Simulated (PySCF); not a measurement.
All values below come from PBE-D3(BJ)/def2-TZVP // r2SCAN-D4/def2-TZVP in PySCF. Gas-phase values, no solvent. One relaxed conformer stands for a flexible species; it need not be the lowest. Delta-SCF ions had no search for a lower state. Excitations are Tamm–Dancoff values on a coarser integration grid. The basis has no diffuse functions, so Rydberg states are missing or too high.

Reference species (SMILES): `C(C)(S)C` (C–C–S–H torsion 63°) (neutral, multiplicity 1).

```json
{
 "HOMO–LUMO gap": "5.04 eV",
 "T1 excitation (TDA)": "4.74 eV",
 "S1 excitation (TDA)": "5.20 eV",
 "vertical ionisation energy (Delta-SCF)": "8.92 eV"
}
```

Changed species: `CCSC` (C–C–S–C torsion 67°).

Task: Give the shifts of the HOMO–LUMO gap, T1 excitation (TDA), S1 excitation (TDA) and vertical ionisation energy (Delta-SCF).

Result: the HOMO–LUMO gap goes up by 0.05 eV, to 5.09 eV; the T1 excitation (TDA) rises by 0.03 eV, to 4.77 eV; the S1 excitation (TDA) rises by 0.06 eV, to 5.26 eV; the vertical ionisation energy (Delta-SCF) decreases by 0.57 eV, to 8.35 eV.
